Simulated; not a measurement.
Cost and result for the atomization energy of C₂H₉AlOSi, SMILES `C[O][Al]([CH3])[SiH3]` (14 atoms, 13 bonds).

```tsv
atom	x (Å)	y (Å)	z (Å)
C1	2.4648	-0.0669	0.0673
O2	1.3257	0.7231	-0.0975
Al3	-0.3414	0.4367	-0.0892
C4	-1.5102	1.9617	-0.3824
Si5	-1.1174	-1.8659	0.3021
H6	3.1072	0.0088	-0.8164
H7	3.0425	0.2786	0.9313
H8	2.2252	-1.1270	0.2218
H9	-0.9422	2.8876	-0.4985
H10	-2.2078	2.0912	0.4511
H11	-2.1205	1.8219	-1.2804
H12	-1.7427	-2.0008	1.6513
H13	-0.0253	-2.8792	0.2283
H14	-2.1578	-2.2698	-0.6888
```

Charge 0, multiplicity 1. Geometry: relaxed with PBE0-D4/def2-TZVP. It is one conformer, not always the lowest. Program: an electronic-structure code. All runs use 4 threads of an Intel Xeon Platinum 8259CL on a shared host. Times are those of one run each, without the atoms' runs, and a repeat can differ threefold. Electronic energies, without spin–orbit coupling; frozen cores. CCSD(T)/CBS adds CCSD(T) − MP2 in def2-TZVPP to the MP2 limit, and its time is that of the two runs behind it. T1 = 0.013. B3LYP takes the VWN-RPA correlation (the form of Gaussian; ORCA's B3LYP/G).

CCSD(T)/CBS is a level of theory with its own doubt, some kJ/mol a heavy atom from the limit and from the frozen cores, so smaller differences don't rank the functionals.

| level | functions | wall time |
| --- | --- | --- |
| LDA (SPW92)/def2-TZVPP | 303 | 1.8 s |
| BLYP-D4/def2-TZVPP | 303 | 2.7 s |
| PBE-D4/def2-TZVPP (with forces) | 303 | 3.3 s |
| PBE0-D4/def2-TZVPP | 303 | 3.9 s |
| CAM-B3LYP-D4/def2-TZVPP | 303 | 4.7 s |
| r2SCANh-D4/def2-TZVPP | 303 | 6 s |
| CCSD(T)/def2-SVP | 123 | 6 s |
| B3LYP-D4/def2-TZVPP (with forces) | 303 | 6.5 s |
| PBE-QIDH/def2-TZVPP | 303 | 7.5 s |
| ωB97X-V/def2-TZVPP | 303 | 9.5 s |
| MP2/def2-QZVPP | 581 | 30 s |
| CCSD(T)/def2-TZVPP | 303 | 7.6 min |
| CCSD(T)/CBS(def2) | – | 8.1 min |

(1) What atomization energy does each give, and how far from CCSD(T)/CBS? (Best estimate.)

Results:

(1) Computed: 
```
                            level  atomization (kcal/mol)  difference from CCSD(T)/CBS  per bond
           LDA (SPW92)/def2-TZVPP                  1306.1                        140.0      10.8
               BLYP-D4/def2-TZVPP                  1156.4                         -9.7      -0.7
  PBE-D4/def2-TZVPP (with forces)                  1171.3                          5.2       0.4
               PBE0-D4/def2-TZVPP                  1158.8                         -7.3      -0.6
          CAM-B3LYP-D4/def2-TZVPP                  1169.3                          3.2       0.3
            r2SCANh-D4/def2-TZVPP                  1161.6                         -4.5      -0.3
                 CCSD(T)/def2-SVP                  1104.3                        -61.8      -4.7
B3LYP-D4/def2-TZVPP (with forces)                  1163.7                         -2.4      -0.2
              PBE-QIDH/def2-TZVPP                  1153.8                        -12.3      -0.9
               ωB97X-V/def2-TZVPP                  1168.7                          2.6       0.2
                   MP2/def2-QZVPP                  1161.1                         -5.0      -0.4
               CCSD(T)/def2-TZVPP                  1138.5                        -27.6      -2.1
                CCSD(T)/CBS(def2)                  1166.1                          0.0       0.0
```

In def2-TZVPP, CCSD(T) changes the Hartree–Fock value by +264.6 kcal/mol (the triples alone add +12.9 kcal/mol) and MP2 changes it by +270.8 kcal/mol; breaking electron pairs costs correlation energy, which Hartree–Fock lacks. The D4 term adds +9.6 kcal/mol with B3LYP and +5.2 kcal/mol with PBE0; it sums over pairs of atoms, weighted by their polarisabilities, and B3LYP, whose exchange is more repulsive, gets the larger term. At CCSD(T), def2-SVP lies −61.7 kcal/mol from the extrapolated value and def2-TZVPP −27.6 kcal/mol: correlation converges slowly with the basis, and small sets miss more of it in the bonded molecule than in its fragments.
